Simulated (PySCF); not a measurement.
Can point charges reproduce the dipole moment of `C[C@H]1C=COC(OCF)=C1`?

Coordinates (GFN2-xTB, Å) and charges (e) from the PBE0/pcSseg-1 density (PySCF):

```
atom       x       y       z  Mulliken      IAO  Hirshfeld  ESP-fitted
  C1  -2.490  -0.375   0.906   -0.2061  -0.4181    -0.1222     -0.6507
  C2  -1.555  -0.418  -0.312   -0.1995  -0.0979    -0.0226     +0.9236
  C3  -1.317   0.968  -0.841   -0.2283  -0.2079    -0.0665     -0.6978
  C4  -0.124   1.537  -0.848   +0.2233  +0.0307    +0.0177     +0.1553
  O5   1.035   0.944  -0.418   -0.4916  -0.3180    -0.0854     -0.3629
  C6   0.911  -0.353  -0.002   +0.5081  +0.3626    +0.1345     +0.7275
  O7   2.093  -0.925   0.359   -0.4735  -0.3330    -0.1185     -0.3678
  C8   3.242  -0.154   0.197   +0.3878  +0.2381    +0.0898     +0.3197
  F9   4.280  -0.923   0.592   -0.3046  -0.3008    -0.1110     -0.2296
 C10  -0.229  -1.033   0.048   -0.2151  -0.2849    -0.1105     -0.9450
 H11  -2.666  -1.380   1.280   +0.1151  +0.1409    +0.0418     +0.1463
 H12  -3.446   0.067   0.631   +0.1088  +0.1358    +0.0387     +0.1290
 H13  -2.046   0.220   1.701   +0.1112  +0.1431    +0.0333     +0.1824
 H14  -2.045  -1.027  -1.085   +0.1419  +0.1376    +0.0373     -0.0748
 H15  -2.169   1.517  -1.206   +0.1079  +0.1608    +0.0531     +0.2290
 H16   0.077   2.536  -1.204   +0.1087  +0.1686    +0.0600     +0.1413
 H17   3.412   0.119  -0.857   +0.0969  +0.1372    +0.0416     +0.0521
 H18   3.232   0.744   0.834   +0.0977  +0.1382    +0.0415     +0.0533
 H19  -0.207  -2.054   0.383   +0.1114  +0.1670    +0.0472     +0.2693
```

Question: Compute μ = Σ q r for each scheme (1 e·Å = 4.803 D) and compare with the dipole of the full density.

Answer: The full density gives (-1.80, 2.01, -0.97) D, 2.86 D in size; dipole vectors point from the negative to the positive end.

```csv
scheme,μx,μy,μz,size (D),share of the full size (%),angle to the full dipole (°)
Mulliken,-3.55,2.61,-0.82,4.48,157,15
IAO,-2.67,2.93,-1.47,4.23,148,1
Hirshfeld,-0.87,1.38,-0.71,1.78,62,10
ESP-fitted,-1.80,2.03,-0.98,2.89,101,0
```

Question: Which set comes closest?

Answer: Length of the difference vector: ESP-fitted 0.03 D, Hirshfeld 1.15 D, IAO 1.37 D, Mulliken 1.86 D. Closest: ESP-fitted. 

Question: What is left for the Hirshfeld atoms' own dipoles?

Answer: The Hirshfeld atoms' densities add up to the full density, so μ = Σ q r + Σ (atomic dipoles). The atomic dipoles sum to (-1.80, 2.01, -0.97) − (-0.87, 1.38, -0.71) = (-0.93, 0.63, -0.26) D, 1.15 D in size.

Question: With the origin at the mean of the coordinates, (-0.001, 0.000, 0.008) Å, which are the largest single terms, by size, of the ESP-fitted dipole along the direction of the full one?

Answer: C3 -6.01, F9 +3.90, O7 +3.68, C2 +3.50, C8 -3.39 D; all 19 atoms together +2.89 D. The single terms depend on the origin, their sum doesn't.

Question: Give the size of the full dipole in other units.

Answer: 2.86 D = 1.127 au = 0.596 e·Å = 9.55 × 10⁻³⁰ C·m.

Geometry: GFN2-xTB, one conformer, isolated molecule.

The run behind these numbers computed NMR shieldings as well. Time: 40 s wall. Hardware: Arm Neoverse V2, one thread, no GPU (shared host).

Shape of the structure used: `[CH3:1][C@H:2]1[CH:3]=[CH:4][O:5][C:6]([O:7][CH2:8][F:9])=[CH:10]1`: O5–C6–O7–C8 -3°, C6–O7–C8–F9 -179°.
